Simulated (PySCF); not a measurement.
Isomers of C8H10. The calculation used PySCF, TDDFT PBE0/def2-SVPD, vertical, gas phase, core orbitals frozen in the response. Geometries: GFN2-xTB; one conformer of each isolated species. Triplets are in the Tamm–Dancoff approximation.

Question: Rank by computed lowest singlet excitation energy, lowest first.
A. `Cc1cccc(C)c1`
B. `C[C@H]1CC12C=CC=C2`
C. `C1=CC1=CC1CCC1`
D. `C/C=C\C1=CCC=C1`
E. `C=CC#CC1CCC1`
F. `CC1=C[C@@]2(C)C=C[C@@H]12`
G. `C#C[C@H](C#CC)CC`
H. `C#CCCC(=C)C=C`

Answer: C (4.03 eV), D (4.52 eV), B (4.78 eV), E (5.07 eV), F (5.23 eV), A (5.35 eV), H (5.63 eV), G (6.49 eV).

```
                   SMILES  S1 (eV)  HOMO (eV)  f (S1)  gap (eV)  LUMO (eV)    S1 mainly
           C1=CC1=CC1CCC1     4.03      -5.75   0.010      5.18      -0.58    H→L (99%)
          C/C=C\C1=CCC=C1     4.52      -6.02   0.046      5.04      -0.98    H→L (97%)
       C[C@H]1CC12C=CC=C2     4.78      -6.12   0.053      5.54      -0.59    H→L (99%)
             C=CC#CC1CCC1     5.07      -6.65   0.000      6.00      -0.65  H-1→L (98%)
CC1=C[C@@]2(C)C=C[C@@H]12     5.23      -6.60   0.005      6.39      -0.22    H→L (97%)
             Cc1cccc(C)c1     5.35      -6.80   0.004      6.71      -0.09    H→L (60%)
            C#CCCC(=C)C=C     5.63      -6.88   0.387      5.87      -1.00    H→L (89%)
         C#C[C@H](C#CC)CC     6.49      -7.28   0.003      7.90       0.62  H→L+1 (48%)
```

H and L stand for HOMO and LUMO.

- `C1=CC1=CC1CCC1`: Löwdin shares by element: HOMO carbon 79% or more (atoms not listed hold the other 21%); LUMO carbon 86% or more, hydrogen 7% or more.
- `C/C=C\C1=CCC=C1`: Löwdin shares by element: HOMO carbon 69% or more (atoms not listed hold the other 31%); LUMO carbon 61% or more (atoms not listed hold the other 39%).
- `C[C@H]1CC12C=CC=C2`: Löwdin shares by element: HOMO carbon 86% or more; LUMO carbon 66% or more (atoms not listed hold the other 34%).
- `C=CC#CC1CCC1`: Löwdin shares by element: HOMO carbon 83% or more (atoms not listed hold the other 17%); LUMO carbon 79% or more (atoms not listed hold the other 21%).
- `CC1=C[C@@]2(C)C=C[C@@H]12`: Löwdin shares by element: HOMO carbon 82% or more (atoms not listed hold the other 18%); LUMO carbon 66% or more (atoms not listed hold the other 34%).
- `Cc1cccc(C)c1`: Löwdin shares by element: HOMO carbon 73% or more (atoms not listed hold the other 27%); LUMO carbon 64% or more (atoms not listed hold the other 36%).
- `C#CCCC(=C)C=C`: Löwdin shares by element: HOMO carbon 81% or more (atoms not listed hold the other 19%); LUMO carbon 79% or more (atoms not listed hold the other 21%).
- `C#C[C@H](C#CC)CC`: Löwdin shares by element: HOMO carbon 77% or more (atoms not listed hold the other 23%); LUMO carbon 38% or more (atoms not listed hold the other 62%).

Cost: 8 timed runs behind this (TDDFT PBE0/def2-SVPD; inputs of 18 atoms) needed 43 s to 3.4 min of wall time each (median 60 s), on one thread of various Arm Neoverse and Intel Xeon processors (where recorded). Some hosts were shared with other jobs.
